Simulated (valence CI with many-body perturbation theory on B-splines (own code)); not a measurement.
**Questions on Cm⁵⁷⁺**

Method: relativistic CI+MBPT: three valence electrons over a frozen Dirac-Fock core [Kr], radial functions for each j: 7 s, 7 p, 8 d, 6 f, 4 g, 1 h, with the one-electron correlation potential Σ1, the two-electron term Σ2, the three-electron term Σ3, Breit, model QED; selected CI, second order for the rest, scaled by the run's own slope (own B-spline code, finite nucleus).

The last digits are not significant, and no measured levels were compared; by estimate large intervals hold to a few tenths of a per cent, small ones and those within an open d or f shell to about a per cent. The list stops below the first excitations out of the core. Only levels of the ground parity were solved; by the run's estimate the other parity begins above the list, which can be wrong where configurations are misplaced.

Levels are named by their leading jj configuration (3d3/2^4 stands for four electrons in 3d with j = 3/2), which in mixed levels can hold well under half, so a name can repeat and another be missing.

Rates and lifetimes use the calculated energies. Strong lines usually hold to 10 to 20 %, long lifetimes can be off by a factor of two.

**Question.** What is the ground level?

**Answer.** (4d3/2^3) J=3/2, composition 42 % 4d³ ²D + 39 % 4d³ ⁴F + 12 % 4d³ ²P, g = 0.753.

**Question.** How well does LS coupling describe the low levels?

**Answer.** Among the lowest 16 levels the leading LS term, summed over configurations, holds 58 % on average. For single configurations the figures are 58 % in LS and 99 % in jj coupling. Terms mix most in the J = 3/2 level at 576420 cm⁻¹, where the leading one holds 38 %.

**Question.** What is the ionisation energy?

**Answer.** 3595.2 eV; NIST lists 3593 ± 6 eV (theoretical).

Timing: the calculation behind this took 44 s (wall time) on one thread of Arm Neoverse V1. The host was shared with other jobs, which can slow a run.
